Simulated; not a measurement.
Isolated molecules relaxed with PBE0-D4/def2-TZVP; ΔE leaves out vibrations. CBS: MP2 limit from def2 TZ/QZ plus the TZ coupled-cluster correction, frozen cores. Functionals use def2-TZVPP. B3LYP here is the variant with VWN-RPA as its local correlation; programs differ in this. Scalar relativity is left out up to krypton. Each species was taken in one conformer, which may not be the lowest.

Consider the cleavage of the Si–Al bond: `[NH2][Al]([SiH3])[CH2][SiH3]` + `[OH][Zn][O][SiH3]` → `[SiH3][O][Zn][O][SiH3]` + `[NH2][AlH][CH2][SiH3]`.

```tsv
level	ΔE (kJ/mol)	difference from CCSD(T)/CBS
PBE-D4	-66.3	30.8
r2SCAN-D4	-89.4	7.7
PBE0-D4	-78.3	18.8
B3LYP-D4	-95.7	1.4
ωB97X-V	-96.5	0.6
ωB97M-V	-101.1	-4.0
PBE	-67.2	29.9
r2SCAN	-89.9	7.2
PBE0	-79.4	17.7
HF/def2-TZVPP	-131.6	-34.5
MP2/def2-TZVPP	-105.0	-7.9
SCS-MP2/def2-TZVPP	-110.6	-13.5
CCSD/def2-TZVPP	-101.6	-4.5
MP2/def2-QZVPP	-105.9	-8.8
MP2/CBS(def2)	-105.1	-8.0
CCSD/CBS(def2)	-101.8	-4.7
CCSD(T)/CBS	-97.1	0
```

Largest T1 diagnostic among the species: 0.016.

From PBE to PBE0 (25 % exact exchange), in def2-TZVPP and without D4, ΔE moves by −12.2 kJ/mol. In def2-TZVPP, CCSD(T) changes the Hartree–Fock value by +34.6 kJ/mol (the triples alone add +4.7 kJ/mol) and MP2 changes it by +26.6 kJ/mol.

CCSD(T)/CBS has its own doubt, a few kJ/mol, so smaller differences from it don't rank the levels.

Wall times of runs on species here (8 to 15 atoms): PBE-D4/def2-TZVPP single point (4 runs), 1.6 to 7.5 s each on 2 to 4 threads, plus one NVIDIA H100 GPU for 2 of the runs; PBE0-D4/def2-TZVP vibrational analysis (3 runs), 68 s to 2.7 min each on 2 to 4 threads, plus one NVIDIA H100 GPU for one of the runs. They ran on various AMD EPYC and Arm Neoverse processors. The hosts and some GPUs were shared, and the program was a development build.
